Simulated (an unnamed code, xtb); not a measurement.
## Ranking isomers of C2H8SiZn

6 gas-phase structures of C2H8SiZn, found in a search over its isomers (lower ones may exist). Each was relaxed with GFN2-xTB; where two conformers were screened, the lower at r2SCAN-D4/def2-SVP is listed:

A. `C[CH2][Zn][SiH3]`, a singlet
B. `C[SiH2][CH2][ZnH]`, a singlet
C. `C[SiH2][Zn][CH3]`, a singlet
D. a singlet given by its coordinates
E. `[CH3][Zn][CH2][SiH3]`, a singlet
F. `[SiH3]C[CH2][ZnH]`, a singlet

D (Å):

```yaml
atoms:
  - { symbol: C, position_ang: [2.1045, 0.1844, -0.4845] }
  - { symbol: C, position_ang: [2.3142, 0.5757, 0.9675] }
  - { symbol: Si, position_ang: [2.1168, -0.9058, 2.1533] }
  - { symbol: Zn, position_ang: [-0.4611, -0.2588, 1.4379] }
  - { symbol: H, position_ang: [1.0869, -0.1994, -0.6327] }
  - { symbol: H, position_ang: [2.2449, 1.0344, -1.1524] }
  - { symbol: H, position_ang: [2.8059, -0.5951, -0.7745] }
  - { symbol: H, position_ang: [3.3205, 0.9797, 1.0774] }
  - { symbol: H, position_ang: [1.5132, -0.5453, 3.4415] }
  - { symbol: H, position_ang: [3.5174, -1.2697, 2.4862] }
  - { symbol: H, position_ang: [1.5940, -2.1279, 1.5256] }
  - { symbol: H, position_ang: [1.6261, 1.3871, 1.2251] }
```

Close contacts (Å): C1–C2 1.52, C2–Si3 1.91, Si3–Zn4 2.75, C1–H5 1.10, C1–H6 1.09, C1–H7 1.09, C2–H8 1.09, C2–H12 1.09, Si3–H9 1.47, Si3–H10 1.48, Si3–H11 1.47.

Which do you expect lowest at r2SCAN-D4/def2-SVP, and how would the others follow?

Calculated order at r2SCAN-D4/def2-SVP: C (0.0), B (0.8), E (4.7), A (14.6), D (18.0), F (18.3) kcal/mol. Less than 1 kcal/mol parts C and B; D and F, so the order within those pairs means little.

Energies above the lowest of each column, in kcal/mol; the last columns are at B3LYP/6-31G* geometries and were run for some of them only (a dash: not run or not comparable):

```
structure  GFN2-xTB  HF/STO-3G  r2SCAN-D4/def2-SVP  B3LYP/6-31G*  CCSD(T)/def2-SVP + ΔMP2/def2-TZVPP
        C      23.2       19.4                 0.0           0.0                                 0.0
        B      18.0       31.0                 0.8           4.4                                 0.5
        E      31.0       29.1                 4.7           1.2                                 3.0
        A      21.5        0.0                14.6           9.4                                   –
        D       0.0       46.1                18.0             –                                   –
        F      16.0       43.7                18.3             –                                   –
```

CCSD(T)/def2-SVP + ΔMP2/def2-TZVPP puts C lowest of those it was run on, with B within 1 kcal/mol; GFN2-xTB picks D, HF/STO-3G picks A. Some further structures that were screened fall inside this span and aren't listed. Flexible structures stand in one conformer each, not always the lowest. C keeps a small imaginary mode. Frequencies (B3LYP/6-31G*) were run for B, C, E alone. The ΔMP2 step shifts differences by up to 3.1 kcal/mol, which makes them less sure. ΔMP2 is the change of the MP2 energy from the smaller to the larger basis.

Over these structures GFN2-xTB departs from r2SCAN-D4/def2-SVP by 13.3 kcal/mol on average once a common shift is removed. The r2SCAN-D4/def2-SVP energy: about 2.6 s on a shared host (unnamed code, xtb 6.7.1 (Pople sets with spherical d functions)).

Hardware for the timed runs behind this: 2 threads of Arm Neoverse V1. The machines were shared, and the unnamed code was a development build.
